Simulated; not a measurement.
Program: an electronic-structure code. Geometries: PBE0-D4/def2-TZVP. ΔE: electronic, gas phase. CCSD(T)/CBS is the MP2 limit (def2-TZVPP, def2-QZVPP) plus CCSD(T) − MP2 in def2-TZVPP, frozen cores. This one scheme is used for every species. For Ge, Se outer-core shells are correlated without core-valence functions, which leaves a few kJ/mol of doubt a bond. Scalar relativity is left out up to krypton. Each species was taken in one conformer, which may not be the lowest.

Reaction (redistribution): `P[SeH]` + `C[O][GeH]([CH3])[SiH3]` → `C[O][GeH]([CH3])[SeH]` + `[SiH3]P`

`P[SeH]`:

```xyz
5

P    -0.720    0.210    0.419
Se    1.095   -0.572   -0.684
H    -0.961    1.322   -0.429
H    -0.012    0.993    1.368
H     0.598   -1.953   -0.674
```

`C[O][GeH]([CH3])[SiH3]`:

```xyz
15

C     1.699   -0.388   -1.611
O     0.881   -1.004   -0.651
Ge    0.147    0.012    0.629
C    -0.670   -1.272    1.837
Si   -1.414    1.533   -0.361
H     2.551    0.136   -1.156
H     2.094   -1.164   -2.272
H     1.149    0.334   -2.230
H     1.303    0.788    1.314
H    -1.125   -0.762    2.688
H    -1.439   -1.838    1.312
H     0.091   -1.962    2.202
H    -0.754    2.395   -1.378
H    -1.994    2.411    0.692
H    -2.518    0.781   -1.015
```

`C[O][GeH]([CH3])[SeH]`:

Cartesian coordinates in Å:
```
C -0.078 -0.611 1.887
O 0.091 0.695 1.396
Ge 0.462 0.946 -0.326
C -1.024 0.345 -1.427
Se 2.423 -0.231 -0.923
H 0.803 -1.237 1.696
H -0.226 -0.549 2.967
H -0.956 -1.108 1.453
H 0.771 2.445 -0.409
H -1.169 -0.730 -1.313
H -1.936 0.860 -1.120
H -0.821 0.564 -2.475
H 1.661 -1.389 -1.405
```

`[SiH3]P`:

Cartesian coordinates in Å:
```
Si -0.059 0.705 0.413
P 0.649 -1.332 -0.246
H 1.081 1.650 0.288
H -0.455 0.613 1.842
H -1.207 1.227 -0.373
H 0.655 -0.987 -1.625
H -0.663 -1.875 -0.299
```

```json
{"species": "`P[SeH]`", "SCS-MP2/def2-TZVPP energy (Eh)": "-2742.77082"}
{"species": "`C[O][GeH]([CH3])[SiH3]`", "SCS-MP2/def2-TZVPP energy (Eh)": "-2521.78898"}
{"species": "`C[O][GeH]([CH3])[SeH]`", "SCS-MP2/def2-TZVPP energy (Eh)": "-4631.67651"}
{"species": "`[SiH3]P`", "SCS-MP2/def2-TZVPP energy (Eh)": "-632.90850"}
```

Task: Work out ΔE.

Result: ΔE = (-4631.67651) + (-632.90850) − (-2742.77082) − (-2521.78898) = -0.02521 Eh = -15.8 kcal/mol. CCSD(T)/CBS gives -14.9 kcal/mol.

Largest T1 diagnostic among the species: 0.013.

From PBE to PBE0 (25 % exact exchange), in def2-TZVPP and without D4, ΔE moves by −1.0 kcal/mol.

Wall-clock times of runs on species here (5 to 15 atoms): PBE0-D4/def2-TZVPP single point (4 runs), 1.6 to 15 s each on 2 threads, plus one NVIDIA H100 GPU for one of the runs; CCSD(T)/def2-TZVPP single point (4 runs), 9.5 to 23 s each on 2 threads, plus one NVIDIA H100 GPU for 2 of the runs; CCSD(T)/def2-QZVPP single point, 16 s on one NVIDIA H100 GPU, with 2 threads; PBE0-D4/def2-TZVP vibrational analysis (3 runs), 38 s to 4.6 min each on 2 threads, plus one NVIDIA H100 GPU for one of the runs. They ran on AMD EPYC 7R13 or Intel Xeon Platinum 8259CL (where recorded). Some hosts and some GPUs were shared, so the times are rough. The program was a development build.
